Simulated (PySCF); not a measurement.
RuCp(CO)2(GeH3), C7H8GeO2Ru (singlet state).
Geometry (PBE0-D3(BJ)/def2-SVP, Å), atoms numbered from 1 in this order:
```
atom  x, y, z in Å
Ru1    0.1670    0.3637   -0.3782
C2    -0.9628    0.4861    1.5602
C3     0.0504    1.5016    1.5677
C4     1.3137    0.8621    1.5020
C5     1.0924   -0.5546    1.4539
C6    -0.3123   -0.7797    1.5083
H7    -2.0373    0.6501    1.6192
H8    -0.1233    2.5751    1.6203
H9     2.2835    1.3573    1.4964
H10    1.8616   -1.3239    1.4180
H11   -0.8041   -1.7515    1.5143
C12    1.5323    0.2550   -1.6297
O13    2.3996    0.1901   -2.3799
C14   -0.8177    1.4602   -1.5032
O15   -1.4379    2.1549   -2.1754
Ge16  -0.8769   -1.5175   -1.5815
H17   -2.3465   -1.7181   -1.1298
H18   -0.1406   -2.8478   -1.2775
H19   -0.9039   -1.3695   -3.1206
```

Computed at PBE0/pcSseg-1 (pcSseg-2 on Ge, def2-TZVP on Ru) (PySCF, non-relativistic but for the core potentials past Kr), with Q(17O) = −0.0256 b, Q(73Ge) = −0.196 b: O13, 17O (I = 5/2): χzz = -1.300 MHz, η = 0.254; Ge16, 73Ge (I = 9/2): χzz = -11.82 MHz, η = 0.475.

Q: Where would the pure quadrupole (NQR) lines of 17O at O13 fall for the rigid, isolated species?

A: From the eigenvalues of H = χ/[4I(2I − 1)] × [3Iz² − I(I + 1) + η(Ix² − Iy²)], steps between neighbouring levels, labelled as for η = 0: ±1/2↔±3/2 0.208 MHz, ±3/2↔±5/2 0.385 MHz (oxygen bonded to C).

Q: Find the zero-field quadrupole resonance frequencies of 73Ge at Ge16.

A: From the eigenvalues of H = χ/[4I(2I − 1)] × [3Iz² − I(I + 1) + η(Ix² − Iy²)], steps between neighbouring levels, labelled as for η = 0: ±1/2↔±3/2 1.059 MHz, ±3/2↔±5/2 0.915 MHz, ±5/2↔±7/2 1.410 MHz, ±7/2↔±9/2 1.933 MHz (germanium bonded to Ru and 3 H).

In a crystal, neighbours and librations shift these lines. Atoms past krypton carry effective core potentials; spin–orbit coupling is left out. The calculation is non-relativistic apart from the core potentials, for germanium too. These gradients aren't converged with respect to the basis.

The run behind these numbers computed NMR shieldings as well. The run took 6.6 min of wall time (with the writing of density and orbital grids) on one thread, Intel Xeon at 2.50 GHz (x86_64), no GPU, shared host, and the process peaked at 1.7 GiB of memory.
